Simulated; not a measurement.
Values are calculated unless marked as measured or tabulated.
Species: Ra VI. Configuration: [Hg] 6p3. Level of theory: Dirac Kohn-Sham, PBE, spin-unpolarised, spherical densities, finite nucleus; open shells fill j = l - 1/2 first; Fermi nuclear charge, rms radius 5.7211 fm (a radial shooting solver on a logarithmic mesh with Libxc functionals).

Normalised radial functions P(r) = r R(r) (large component), r in bohr:

```
   r/bohr * 5f5/2 (the largest magnitude, 0.78, reaches the edge; | marks zero)
0.0008858                             *
 0.001375                             *
 0.002153                             *
 0.003342                             *
  0.00519                             *
 0.008058                             *
  0.01251                             *
  0.01958                             *
  0.03041                             *
  0.04722                             |*
  0.07331                             | *
   0.1138                             |    *
   0.1767                             |         *
   0.2766                             |            *
   0.4295                             |   *
    0.667                *            |
    1.036  *                          |
    1.608  *                          |
    2.517              *              |
    3.908                         *   |
    6.068                             *
```

5f5/2 (empty): eigenvalue -41.351 eV, 1 radial node at r = 0.483 bohr, <r> = 1.61 bohr, 90 % of the charge inside 2.51 bohr.

Time and hardware: the run behind this took 0.2 s of wall time on one thread (processor not recorded).
